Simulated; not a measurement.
Input (B3LYP-D3(BJ)/def2-TZVP):

Input:
```yaml
crystal:
  periodic: [false, false, false]
  atoms:
    - {symbol: Ga, position_ang: [-1.84374311, -0.07232890, 0.01125427]}
    - {symbol: O, position_ang: [-0.01420994, -0.00184226, -0.01072629]}
    - {symbol: Ga, position_ang: [1.81237915, 0.06937657, -0.03433171]}
basis:
  gaussian:
    orbitals: def2-TZVP
hamiltonian:
  xc: b3lyp
  dispersion: d3bj
total_charge: -1
magnetization: {spin_polarized: true, initial_magnetization: 1}
relax: {f_tol: 0.002, max_steps: 150}
```

End of the output:

```
integrals: 0.08 GiB planned
892 factors; integrals over basis functions are off by at most 3.3e-4 eV
mean field: 0.97 GiB planned
mean field -106808.44114794 eV, -3925.1378148252 hartree, gradient 8.3e-6 eV, S^2 0.755360; 0 other end points of the search recorded, 0 dependent functions left out
the calculation of the forces begins
reference -106808.44132968 eV, -3925.1378215040 hartree; 36, 35 occupied and 91, 92 virtual orbitals, 892 factors
relax step   3: F+E_penalty+E_count = -106808.59363838 eV  Δ(F+E_penalty+E_count) = -3.562e-5 eV  max|allowed force component| = 7.493e-3 eV/Å  Δτ_max = 0.0014 Å  (59 SCF iters, accepted)
these checks for a lower state are left out or cut short: starts, cluster_reference, orbital_swaps, neighbouring_geometries, increment
integrals: 0.08 GiB planned
892 factors; integrals over basis functions are off by at most 3.3e-4 eV
mean field: 0.97 GiB planned
mean field evaluation 128: about -106808.4411 eV, gradient 2.3e-5 eV
mean field -106808.44114734 eV, -3925.1378148030 hartree, gradient 7.7e-11 eV, S^2 0.755360; 0 other end points of the search recorded, 0 dependent functions left out
the calculation of the forces begins
reference -106808.44132907 eV, -3925.1378214817 hartree; 36, 35 occupied and 91, 92 virtual orbitals, 892 factors
relax step   4: F+E_penalty+E_count = -106808.59364029 eV  Δ(F+E_penalty+E_count) = -1.914e-6 eV  max|allowed force component| = 9.763e-5 eV/Å  Δτ_max = 0.0005 Å  (145 SCF iters, accepted)
integrals: 0.08 GiB planned
892 factors; integrals over basis functions are off by at most 3.3e-4 eV
mean field: 0.97 GiB planned
mean field evaluation 160: about -106808.4158 eV, gradient 1.1e-1 eV
mean field evaluation 192: about -106808.0787 eV, gradient 4.4e-1 eV
mean field evaluation 224: about -106808.0427 eV, gradient 9.9e-2 eV
mean field -106808.44114734 eV, -3925.1378148030 hartree, gradient 2.9e-10 eV, S^2 0.755360; 8 other end points of the search recorded, 0 dependent functions left out
the calculation of the forces begins
reference -106808.44132907 eV, -3925.1378214817 hartree; 36, 35 occupied and 91, 92 virtual orbitals, 892 factors
Total energy: -106808.59382203 eV, -3925.1434254944 hartree
Atom 0 at    -1.845569    -0.072527     0.011526 Å, force    -0.000098    -0.000014     0.000022 eV/Å
Atom 1 at    -0.015190    -0.001626    -0.011213 Å, force     0.000001     0.000021    -0.000041 eV/Å
Atom 2 at     1.815185     0.069358    -0.034117 Å, force     0.000097    -0.000007     0.000019 eV/Å
Dipole moment:    -0.000002     0.000004    -0.000009 e Å
```
